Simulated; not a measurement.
Two structures of C₃H₁₁ClSi, singlet, reached by relaxing down either side of one saddle point (PBE0-D4/def2-TZVP). Energies are electronic, without zero-point energy. Computed with an electronic-structure code (basis: def2-TZVPP and def2-QZVPP); correlated methods freeze the cores. Extrapolation: Hartree–Fock as exp(−7.88 √X), correlation as X^−2.97. First:

Si1  (-0.155, -0.192, -0.155)
C2  (-0.398, 0.104, 1.675)
C3  (-0.368, -1.998, -0.588)
C4  (1.501, 0.458, -0.728)
H5  (-1.226, 0.572, -0.889)
H6  (-1.238, 2.335, -0.617)
Cl7  (-1.095, 3.580, -0.306)
H8  (-0.320, 1.168, 1.913)
H9  (-1.379, -0.245, 2.005)
H10  (0.361, -0.428, 2.256)
H11  (0.387, -2.606, -0.082)
H12  (-1.352, -2.363, -0.286)
H13  (-0.263, -2.161, -1.664)
H14  (1.632, 0.315, -1.803)
H15  (1.598, 1.525, -0.515)
H16  (2.317, -0.062, -0.218)
(Å)

Second:

```
16
angstrom
Si -0.1908 0.2004 -1.6625
C -0.3333 0.3329 2.6381
C -0.8041 -1.3907 -0.9229
C 1.5265 0.6394 -1.1019
H -0.2563 0.1453 -3.1460
H -0.6748 0.9843 1.8340
Cl -1.4723 1.7254 -1.0900
H -0.1659 0.9233 3.5385
H -1.0913 -0.4243 2.8387
H 0.5985 -0.1546 2.3497
H -0.7959 -1.3386 0.1680
H -1.8240 -1.6034 -1.2493
H -0.1647 -2.2221 -1.2332
H 2.2342 -0.1361 -1.4085
H 1.8473 1.5872 -1.5385
H 1.5668 0.7316 -0.0143
```

Which bonds change from the first to the second?

C₃H₁₀Si (C[SiH](C)C) + HCl → C₂H₇ClSi (C[SiH](C)Cl) + CH₄; bonds formed: Si1–Cl7, C2–H6; bonds broken: Si1–C2, H6–Cl7.

Give the saddle point's structure and its height above each. (To be estimated.)

By the calculation: 1.766 eV above the first and 2.914 eV above the second (CCSD(T) at an estimated basis limit (MP2 extrapolated from triple and quadruple zeta, plus CCSD(T) − MP2 in triple zeta)).
Si1  (-0.273, 0.144, -0.562)
C2  (-0.654, 0.305, 1.599)
C3  (-0.320, -1.730, -0.401)
C4  (1.458, 0.586, -1.061)
H5  (-1.468, 0.473, -1.358)
H6  (-0.596, 1.262, 0.844)
Cl7  (-0.507, 2.771, -0.159)
H8  (-0.793, 1.063, 2.378)
H9  (-1.542, -0.322, 1.576)
H10  (0.248, -0.254, 1.839)
H11  (0.473, -2.139, 0.229)
H12  (-1.281, -2.111, -0.050)
H13  (-0.167, -2.121, -1.414)
H14  (1.998, -0.299, -1.407)
H15  (1.433, 1.349, -1.838)
H16  (1.992, 1.024, -0.214)
(Å)

T1 diagnostic: at most 0.011.

For scale, one of the runs: CCSD(T)/def2-TZVPP, 331 basis functions, launched by `dft run in.yaml --threads 8 --pin off --events-out ev --progress --plain --max-ram 19148MiB`. The run took 6.1 min on 8 CPU threads of an Intel Xeon (shared host), with 14 GiB of host memory at its peak.
